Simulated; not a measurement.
Species: Ra3+. Configuration: [Hg] 6p5. Calculated with a radial shooting solver on a logarithmic mesh with Libxc functionals: scalar-relativistic Kohn-Sham, B86b exchange with PBE correlation, spin-polarised, spherical densities, point nucleus; open shells are filled with parallel spins first (spin-orbit coupling, left out, can overturn this in heavy ions).

Normalised radial functions P(r) = r R(r), r in bohr:

| r | 5p down | 6s down | 6p down |
|---|---|---|---|
| 0.0005691 | 0.0017 | 0.0373 | 0.0007 |
| 0.0007651 | 0.0028 | 0.0459 | 0.0011 |
| 0.001029 | 0.0044 | 0.0559 | 0.0018 |
| 0.001383 | 0.0072 | 0.0674 | 0.0029 |
| 0.001859 | 0.0115 | 0.0802 | 0.0046 |
| 0.0025 | 0.0185 | 0.0934 | 0.0074 |
| 0.003361 | 0.0295 | 0.1057 | 0.0118 |
| 0.004519 | 0.0467 | 0.1147 | 0.0186 |
| 0.006075 | 0.0729 | 0.1166 | 0.0291 |
| 0.008168 | 0.1115 | 0.1063 | 0.0444 |
| 0.01098 | 0.1651 | 0.0777 | 0.0658 |
| 0.01465 | 0.2316 | 0.0283 | 0.0922 |
| 0.01969 | 0.3062 | -0.0432 | 0.1219 |
| 0.02648 | 0.3641 | -0.1215 | 0.1449 |
| 0.0356 | 0.3616 | -0.1737 | 0.1436 |
| 0.04786 | 0.2433 | -0.1533 | 0.0961 |
| 0.06434 | -0.0180 | -0.0304 | -0.0083 |
| 0.08651 | -0.3471 | 0.1525 | -0.1391 |
| 0.1163 | -0.5201 | 0.2504 | -0.2059 |
| 0.1564 | -0.2822 | 0.1092 | -0.1068 |
| 0.2102 | 0.3217 | -0.2083 | 0.1355 |
| 0.2827 | 0.7466 | -0.3442 | 0.2921 |
| 0.38 | 0.4002 | -0.0278 | 0.1226 |
| 0.5109 | -0.5587 | 0.4381 | -0.2686 |
| 0.6869 | -1.2663 | 0.4258 | -0.4384 |
| 0.9236 | -1.1730 | -0.1895 | -0.1039 |
| 1.242 | -0.6188 | -0.8139 | 0.4826 |
| 1.669 | -0.1900 | -0.9101 | 0.8281 |
| 2.245 | -0.0315 | -0.5681 | 0.7290 |
| 3.018 | -0.0024 | -0.2068 | 0.3915 |
| 4.057 | -0.0001 | -0.0408 | 0.1250 |
| 5.455 | 0.0000 | -0.0037 | 0.0209 |

5p down: eigenvalue -184.10 eV, 3 radial nodes at r = 0.0633, 0.182, 0.434 bohr, <r> = 0.825 bohr, 90 % of the charge inside 1.18 bohr. 6s down: eigenvalue -58.036 eV, 5 radial nodes at r = 0.0166, 0.0677, 0.174, 0.386, 0.856 bohr, <r> = 1.64 bohr, 90 % of the charge inside 2.33 bohr. 6p down: eigenvalue -38.647 eV, 4 radial nodes at r = 0.0631, 0.180, 0.419, 0.975 bohr, <r> = 2.00 bohr, 90 % of the charge inside 2.86 bohr.

Timing: the calculation behind this took 0.26 s on one thread (processor not recorded).
